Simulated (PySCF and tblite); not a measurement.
Values are calculated unless marked as measured or tabulated.
**Barrier and rate of a rotation**

System: C3HBrF2N3 (charge -1), numbered as in [F:1][CH:2]([F:3])[c:4]1[n:5][n-:6][c:7]([Br:8])[n:9]1.

Motion: rotation about the C4–C2 bond (torsion N5–C4–C2–F1 from -60° to 120°, rising). The path came from a restrained scan, a climbing-image band and a saddle search at GFN2-xTB; energies are B3LYP/pcSseg-1 + D3(BJ)//GFN2-xTB, thermal terms GFN2-xTB. Rate constants are transition-state-theory values, counting equivalent paths, without tunnelling. (PySCF 2.14 with density fitting, tblite 0.8.)

```json
{"point": "start", "symmetry": "Cs", "E(GFN2) kcal/mol": "0.0", "E(DFT) kcal/mol": "0.0", "ZPE change kcal/mol": "0.00", "lowest mode cm⁻¹": "37"}
{"point": "saddle", "symmetry": "C1", "E(GFN2) kcal/mol": "2.4", "E(DFT) kcal/mol": "2.7", "ZPE change kcal/mol": "-0.11", "lowest mode cm⁻¹": "40i"}
{"point": "end", "symmetry": "Cs", "E(GFN2) kcal/mol": "0.1", "E(DFT) kcal/mol": "-1.1", "ZPE change kcal/mol": "0.01", "lowest mode cm⁻¹": "47"}
```

```json
{
  "Electronic barrier": "2.7 kcal/mol",
  "Barrier with zero-point energy": "2.6 kcal/mol",
  "ΔH‡ (298 K)": "2.1 kcal/mol",
  "ΔS‡ (298 K, symmetry apart)": "-3.8 cal/(mol K)",
  "Paths": "2 equivalent paths",
  "End point": "a different minimum",
  "Mean lifetime of the start against this motion at 298 K": "18 ps",
  "Cost": "60 s on 1 thread of Arm Neoverse V2, shared host (rough), peak memory 0.87 GiB, launched as `OMP_NUM_THREADS=1 python ens_run.py task.json out`"
}
```

```json
{"T/K": "150", "ΔG‡ kcal/mol": "2.8", "k s⁻¹": "5×10⁸", "ΔG kcal/mol": "-1.1", "k back s⁻¹": "1.1×10⁷"}
{"T/K": "200", "ΔG‡ kcal/mol": "2.9", "k s⁻¹": "5.3×10⁹", "ΔG kcal/mol": "-1.1", "k back s⁻¹": "3×10⁸"}
{"T/K": "250", "ΔG‡ kcal/mol": "3.1", "k s⁻¹": "2.2×10¹⁰", "ΔG kcal/mol": "-1.1", "k back s⁻¹": "2.3×10⁹"}
{"T/K": "298", "ΔG‡ kcal/mol": "3.2", "k s⁻¹": "5.7×10¹⁰", "ΔG kcal/mol": "-1.1", "k back s⁻¹": "8.6×10⁹"}
{"T/K": "350", "ΔG‡ kcal/mol": "3.4", "k s⁻¹": "1.2×10¹¹", "ΔG kcal/mol": "-1.1", "k back s⁻¹": "2.4×10¹⁰"}
{"T/K": "400", "ΔG‡ kcal/mol": "3.5", "k s⁻¹": "2×10¹¹", "ΔG kcal/mol": "-1.1", "k back s⁻¹": "5.1×10¹⁰"}
{"T/K": "500", "ΔG‡ kcal/mol": "3.8", "k s⁻¹": "4.4×10¹¹", "ΔG kcal/mol": "-1.1", "k back s⁻¹": "1.5×10¹¹"}
```

ΔG and ΔG‡ leave out symmetry numbers and mirror images; rates count paths: 2 out, 2 back.

The ion is treated without a counter-ion. Spin–orbit effects of heavy atoms on shieldings are missing.
